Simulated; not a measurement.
All-electron atom: Og in [Rn] 5f14 6d10 7s2 7p6 (a chosen configuration; the ground configuration is not known). Method: non-relativistic Kohn-Sham, LDA (Slater exchange, Perdew-Wang correlation), spin-unpolarised, spherical densities, point nucleus; relativity is left out, which matters for an element this heavy; computed with a radial shooting solver on a logarithmic mesh with Libxc functionals.

Normalised radial functions P(r) = r R(r), r in bohr:

```
   r/bohr * 5d, o 7s, + 7p (the largest magnitude, 1.51, reaches the edge; | marks zero, & curves that meet)
0.0008021                             &
 0.001105                             &
 0.001509                             &o
 0.002078                             &o
 0.002839                             &o
  0.00391                             &o
 0.005342                             &o
 0.007356                             &o
  0.01005                             *&
  0.01384                             o&
  0.01891                             o+*
  0.02604                           o | + *
  0.03557                           o |+     *
  0.04899                            o+          *
  0.06692                            +|o           *
  0.09216                           + |  o    *
   0.1259                          * +|o
   0.1734             *            o  | +
   0.2369               *          o  | +
   0.3262                           + | o    *
   0.4492                         +   |    o                     *
   0.6137                           o |+                        *
   0.8452                      o      |     +     *
    1.155                            o|  &
     1.59                      +      *         o
    2.172                 +           *             o
    2.992                  +          *         o
    4.087                       +     *   o
    5.628                           + *o
    7.689                            +&
```

5d: eigenvalue -405.95 eV, 2 radial nodes at r = 0.116, 0.297 bohr, <r> = 0.541 bohr, 90 % of the charge inside 0.774 bohr. 7s: eigenvalue -15.076 eV, 6 radial nodes at r = 0.0161, 0.0589, 0.141, 0.290, 0.572, 1.19 bohr, <r> = 2.35 bohr, 90 % of the charge inside 3.37 bohr. 7p: eigenvalue -7.454 eV, 5 radial nodes at r = 0.0499, 0.134, 0.289, 0.587, 1.28 bohr, <r> = 2.80 bohr, 90 % of the charge inside 4.10 bohr.

Timing: the run behind this took 0.13 s of wall time on one thread of Arm Neoverse V2. The host was shared with other jobs.
